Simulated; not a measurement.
Reactions of C₂H₇BSSi (`BSC(=C)[SiH3]`).

Isolated molecules relaxed with PBE0-D4/def2-TZVP; ΔE leaves out vibrations. CCSD(T)/CBS adds triple-zeta CCSD(T) − MP2 to the extrapolated MP2 energy (def2 sets, frozen cores). This one scheme is used for every species. Functionals use def2-TZVPP. B3LYP here is the variant with VWN-RPA as its local correlation; programs differ in this. For Se outer-core shells are correlated without core-valence functions, which leaves a few kJ/mol of doubt a bond. Scalar relativity is left out up to krypton. One conformer a species, not always the lowest.

```csv
reaction,B3LYP-D4 (eV),MP2/CBS(def2) (eV),PBE0-D4 (eV),r2SCAN-D4 (eV),CCSD(T)/CBS(def2) (eV)
`BSC(=C)[SiH3]` + `B[Se]C` → `C[Se]B[SiH3]` + `BSC=C`,0.08,0.16,0.01,0.03,0.09
`BSC(=C)[SiH3]` + `CC[SiH3]` → `[SiH3]CC[SiH3]` + `BSC=C`,0.10,0.13,0.09,0.09,0.11
`BSC(=C)[SiH3]` + `SS` → `C=C([SiH3])SS` + `BS`,-0.12,-0.12,-0.11,-0.13,-0.10
`BSC(=C)[SiH3]` + `COB(O)O` → `COB(O)O[SiH3]` + `BSC=C`,-0.80,-0.76,-0.70,-0.78,-0.77
```

Largest T1 diagnostic: 0.015, for `BS`.

Wall times of runs on species here: PBE0-D4/def2-TZVP vibrational analysis (7 runs), 8 s to 3.3 min each. They ran on 2 to 4 threads of various AMD EPYC and Arm Neoverse processors (where recorded). Some shared hosts; development build.
